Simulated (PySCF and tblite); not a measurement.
Values are calculated unless marked as measured or tabulated.
4 regioisomers of C7H11F:

```
isomer                                                    SMILES
     A    [F:1][CH:2]1[CH2:3][CH2:4][CH:5]=[CH:6][CH2:7][CH2:8]1
     B    [F:1][C:2]1=[CH:3][CH2:4][CH2:5][CH2:6][CH2:7][CH2:8]1
     C  [F:1][C@@H:2]1[CH2:3][CH:4]=[CH:5][CH2:6][CH2:7][CH2:8]1
     D  [F:1][C@@H:2]1[CH:3]=[CH:4][CH2:5][CH2:6][CH2:7][CH2:8]1
```

Protocol: conformer search, at most 4 conformers an isomer, GFN2-xTB geometries, energies PBE0/pcSseg-1 (IEF-PCM, acetonitrile) (D3(BJ) added where defined), weights at 298.15 K with GFN2-xTB thermal terms. Programs: PySCF with density fitting and tblite.

Task: Rank the isomers by free energy at 298.15 K.

Result: 
| isomer | ΔG (kcal/mol) | ΔE, lowest conformer | conformers | largest weight % | rms dipole (D) |
| --- | --- | --- | --- | --- | --- |
| A | 0.0 | 0.0 | 4 | 42 | 2.08 |
| C | 0.4 | 0.0 | 3 | 76 | 2.34 |
| B | 0.8 | 0.6 | 2 | 74 | 2.50 |
| D | 2.3 | 2.0 | 3 | 77 | 2.77 |

ΔG is for one enantiomer.

The run behind this (19 atoms in its input) took 8.3 min on one thread of Arm Neoverse V1, with a peak memory of 1.1 GiB. The host was shared with other jobs, which can slow a run.
